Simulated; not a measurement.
Species: F3+. Configuration: [He] 2s2 2p2. All-electron calculation, scalar-relativistic Kohn-Sham, PBE, spin-polarised, spherical densities, point nucleus; open shells are filled with parallel spins first. Program: a radial shooting solver on a logarithmic mesh with Libxc functionals.

Unscreened Slater integrals over Kohn-Sham orbitals (cm^-1). They are taken over the spin-up orbitals.

F0(2p,2p): 245200
F2(2p,2p): 114460
F0(2p,2s): 235040
G1(2p,2s): 141600
F0(2p,1s): 341340
G1(2p,1s): 45699
F0(2s,2s): 228370
F0(2s,1s): 321320
G0(2s,1s): 26726
F0(1s,1s): 1173100

Derived for the open shells (J is the average intra-shell exchange parameter used in DFT+U). 2p: J = F2/5 = 22890 cm^-1; in LS coupling 1D lies 6 F2/25 = 27470 cm^-1 above 3P.

The run behind this took 0.07 s of wall time on one thread (processor not recorded).
